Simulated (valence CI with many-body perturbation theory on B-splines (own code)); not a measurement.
E1 transitions of Ts⁵²⁺

Calculated by configuration interaction combined with many-body perturbation theory (CI+MBPT): five valence electrons over a frozen Dirac-Fock core [Kr] 4d10 4f14, radial functions for each j: 11 s, 11 p, 10 d, 8 f, 5 g, 2 h, with the one-electron correlation potential Σ1 (screened to all orders), the two-electron term Σ2, the three-electron term Σ3, Breit, model QED; selected single and double excitations, second order for the rest, scaled by the run's own slope (own B-spline code, finite nucleus).

The last digits are not significant, and no measured levels were compared; by estimate large intervals hold to a few tenths of a per cent, small ones and those within an open d or f shell to about a per cent. The list stops below the first excitations out of the core. The start configuration was taken from a lighter ion of the sequence.

Lines 1 to 7 of 7 in falling wavelength, among levels below 3341200 cm⁻¹, chosen from the strongest by gf and those to the six lowest levels. Wavelengths and rates use the calculated energies. Electric multipoles are in the length gauge, E1 and E2 with the static RPA response of the core. Weak lines are less certain than strong ones. Lines between different terms over intervals too small for the method are left out, as are lines whose strength nearly cancels.

Levels are named by their leading jj configuration (3d3/2^4 stands for four electrons in 3d with j = 3/2), which in mixed levels can hold well under half, so a name can repeat and another be missing.

| λ vac (nm) | Upper | Lower | A (s⁻¹) | S (a.u.) with core polarisation | S without |
| --- | --- | --- | --- | --- | --- |
| 11.53 | (5s^2 5p1/2 5p3/2^2) J=3/2 | (5s^2 5p1/2^2 5d5/2) J=5/2 | 1.28e+06 | 3.88e-06 | 4.89e-06 |
| 11.08 | (5s^2 5p1/2 5p3/2^2) J=5/2 | (5s^2 5p1/2^2 5d5/2) J=5/2 | 4.93e+06 | 1.98e-05 | 2.41e-05 |
| 7.186 | (5s^2 5p1/2 5p3/2^2) J=3/2 | (5s^2 5p1/2^2 5d3/2) J=3/2 | 1.59e+05 | 1.17e-07 | 1.87e-07 |
| 7.007 | (5s^2 5p1/2 5p3/2^2) J=5/2 | (5s^2 5p1/2^2 5d3/2) J=3/2 | 6.29e+06 | 6.41e-06 | 5.69e-06 |
| 6.750 | (5s^2 5p1/2 5p3/2^2) J=1/2 | (5s^2 5p1/2^2 5d3/2) J=3/2 | 3.09e+07 | 9.38e-06 | 9.75e-06 |
| 6.635 | (5s^2 5p1/2^2 5d3/2) J=3/2 | (5s^2 5p1/2^2 5p3/2) J=3/2 | 7.14e+10 | 4.12e-02 | 4.59e-02 |
| 4.922 | (5s^2 5p1/2^2 5d5/2) J=5/2 | (5s^2 5p1/2^2 5p3/2) J=3/2 | 1.12e+12 | 3.97e-01 | 4.41e-01 |

The run behind this took 82 s of wall time on one thread of Arm Neoverse V2. The host was shared with other jobs.
